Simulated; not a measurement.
Input (SVWN5/def2-TZVPD):

Input:
```yaml
crystal:
  periodic: [false, false, false]
  atoms:
    - {symbol: Be, position_ang: [-0.00000000, -0.00000000, -1.30998949]}
    - {symbol: Be, position_ang: [0.00000000, 0.00000000, 1.30998949]}
basis:
  gaussian:
    orbitals: def2-TZVPD
hamiltonian:
  xc: {name: SVWN5}
total_charge: -1
magnetization: {spin_polarized: true, initial_magnetization: 1}
```

Output:

```
Functional definition: SVWN5
integrals: 0.00 GiB planned
314 factors; their error is unknown
mean field: 0.08 GiB planned
mean field evaluation 1: about -786.2756 eV, gradient 8.2e0 eV
mean field evaluation 2: about -785.8371 eV, gradient 9.6e0 eV
mean field evaluation 4: about -787.3301 eV, gradient 2.0e-1 eV
mean field evaluation 8: about -787.3233 eV, gradient 2.3e-3 eV
mean field evaluation 16: about -787.3233 eV, gradient 2.8e-5 eV
mean field evaluation 32: about -787.3233 eV, gradient 3.1e-6 eV
mean field evaluation 64: about -785.8918 eV, gradient 2.1e0 eV
mean field evaluation 96: about -787.3057 eV, gradient 1.1e0 eV
mean field evaluation 128: about -786.5782 eV, gradient 2.9e0 eV
mean field -787.32330541 eV, -28.9335978071 hartree, gradient 2.8e-6 eV, S^2 0.751899; 9 other end points of the search recorded, 0 dependent functions left out
reference -787.32333279 eV, -28.9335988132 hartree; 5, 4 occupied and 39, 40 virtual orbitals, 314 factors
Total energy: -787.32333279 eV, -28.9335988132 hartree
```

This state (charge -1, doublet) is run at the relaxed geometry of the species with charge 0 and multiplicity 1.
